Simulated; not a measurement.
The same bond dissociation along the group B, Al, Ga, In.

Program: an electronic-structure code. Geometries: PBE0-D4/def2-TZVP. ΔE: electronic, gas phase. CCSD(T)/CBS adds triple-zeta CCSD(T) − MP2 to the extrapolated MP2 energy (def2 sets, frozen cores). This one scheme is used for every species. Open shells (•) are unrestricted, without spin–orbit coupling. def2 core potentials past Kr. For Ga, In outer-core shells are correlated without core-valence functions, which leaves a few kJ/mol of doubt a bond. Scalar relativity is left out up to krypton. One conformer a species, not always the lowest.

| reaction | MP2/CBS(def2) (kJ/mol) |
| --- | --- |
| `COB(S)S` → `S[B]S`• + `C[O]`• | 611 |
| `C[O][Al]([SH])[SH]` → `[SH][Al][SH]`• + `C[O]`• | 534 |
| `C[O][Ga]([SH])[SH]` → `[SH][Ga][SH]`• + `C[O]`• | 448 |
| `C[O][In]([SH])[SH]` → `[SH][In][SH]`• + `C[O]`• | 370 |

**Question.** Give the CCSD(T)/CBS values in the same order. (Estimate.)

**Answer.** The program gave: 571, 499, 409, 331 kJ/mol.

Largest T1 diagnostic: 0.019, for `C[O]`•.

Wall-clock times of runs on species here: PBE0-D4/def2-TZVP vibrational analysis (4 runs), 23 s to 3.9 min each. They ran on 2 to 4 threads of AMD EPYC 7R13 or Arm Neoverse V1 (where recorded). Some shared hosts; development build.
